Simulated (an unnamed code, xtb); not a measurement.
One start, two levels: CH6Cl2Si2 (intended: SMILES C[Si]([SiH3])(Cl)Cl), all coordinates scaled by 1.20.

```xyz
11

C      0.7708    -1.6351     0.9054
Si    -0.8707    -0.2475     0.2767
Si     0.1708     1.7809    -1.1291
Cl    -2.0320     0.6561     2.3127
Cl    -2.5216    -1.4923    -1.1500
H      0.2552    -2.6440     1.6043
H      1.3864    -2.1115    -0.1744
H      1.6458    -0.9736     1.6597
H     -1.1226     2.8739    -1.6243
H      0.9869     1.1419    -2.5569
H      1.3308     2.6512    -0.1242
```
Charge 0, spin multiplicity 1.

With GFN2-xTB as run in xtb 6.7.1 the first stationary point (minimum) lies 561.0 kJ/mol below the start; the intended bonds are there; point group Cs.

What does B3LYP (VWN5)-D3(BJ)/def2-TZVP, restricted as run in the unnamed code give from the same start?

The same connectivity: the first stationary point (minimum) lies 620.8 kJ/mol below the start; the intended bonds are there; point group Cs.
Distances (Å): C1–Si2 1.860, C1–H6 1.091, C1–H7 1.092, C1–H8 1.092, Si2–Si3 2.340, Si2–Cl4 2.074, Si2–Cl5 2.074, Si3–H9 1.480, Si3–H10 1.483, Si3–H11 1.483; angles (°): Si2–C1–H6 110.3, Si2–C1–H7 110.2, Si2–C1–H8 110.2, H6–C1–H7 108.6, H6–C1–H8 108.6, H7–C1–H8 108.8, C1–Si2–Si3 115.6, C1–Si2–Cl4 108.4, C1–Si2–Cl5 108.4, Si3–Si2–Cl4 108.1, Si3–Si2–Cl5 108.1, Cl4–Si2–Cl5 108.1, Si2–Si3–H9 109.5, Si2–Si3–H10 109.3 (the first ones only).  Bonds are judged by distance (1.2 times the sum of covalent radii, 1.32 for bridging hydrogen, 1.5 where pieces are held stiffly; atoms across a flat four-ring of two O, N, S or halogen bridges, and doubly bridged s-block atoms, are not joined).
